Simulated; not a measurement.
Reactions of C$_{2}$H$_{6}$Sn, SMILES `C=[CH][SnH3]`.

Program: an electronic-structure code. Geometries: PBE0-D4/def2-TZVP. ΔE: electronic, gas phase. CBS: MP2 limit from def2 TZ/QZ plus the TZ coupled-cluster correction, frozen cores. This one scheme is used for every species, atoms too. Functionals use def2-TZVPP. Open shells (•) are unrestricted, without spin–orbit coupling. Spin–orbit coupling would lower the free atoms: a little for C; strongly for Sn. Elements past krypton have def2 core potentials. For Br, Ge, Se, Sn outer-core shells are correlated without core-valence functions, so the limit isn't a true one: a few kJ/mol of doubt a bond, and 10 to 20 or more in all where bonds break to atoms. Scalar relativity is left out up to krypton. Each species was taken in one conformer, which may not be the lowest.

| reaction | PBE-D4 (kJ/mol) | MP2/CBS(def2) (kJ/mol) | HF/CBS(def2) (kJ/mol) | CCSD/CBS(def2) (kJ/mol) | CCSD(T)/CBS(def2) (kJ/mol) |
| --- | --- | --- | --- | --- | --- |
| `C=[CH][SnH3]` + `[F][SnH]([Br])[Br]` → `C=[CH][SnH2][F]` + `[Br][SnH2][Br]` | -7 | -11 | -16 | -12 | -10 |
| `C=[CH][SnH3]` → H• + `C=[CH][SnH2]`• | 312 | 339 | 249 | 338 | 339 |
| `C=[CH][SnH3]` + `CSC#C[SeH]` → `C[S][SnH3]` + `C=CC#C[SeH]` | -90 | -93 | -101 | -94 | -92 |
| `C=[CH][SnH3]` + `OCO` → `OC[O][SnH3]` + `C=C` | -23 | -25 | -36 | -27 | -26 |
| `C=[CH][SnH3]` + HCl → `[Cl][SnH3]` + `C=C` | -108 | -108 | -135 | -112 | -108 |
| `C=[CH][SnH3]` → 2 C• + 6 H• + Sn• | 2978 | 2949 | 2181 | 2926 | 2966 |
| `C=[CH][SnH3]` + `CC(F)Cl` → `C[C](F)(Cl)[SnH3]` + `C=C` | 15 | 18 | 34 | 20 | 17 |
| `C=[CH][SnH3]` + `C[NH][GeH2][Cl]` → `C=[CH][SnH2][Cl]` + `C[NH][GeH3]` | -2 | -9 | -9 | -9 | -8 |

Largest T1 diagnostic: 0.023, for `C=[CH][SnH2]`•.

Wall-clock times of runs on species here (2 to 11 atoms): PBE-D4/def2-TZVPP single point (18 runs), 0.25 to 4.1 s each; PBE0-D4/def2-TZVP vibrational analysis (14 runs), 1.5 s to 2.9 min each. They ran on 2 to 4 threads of various AMD EPYC, Arm Neoverse and Intel Xeon processors (where recorded). Some hosts were shared, and the program was a development build.
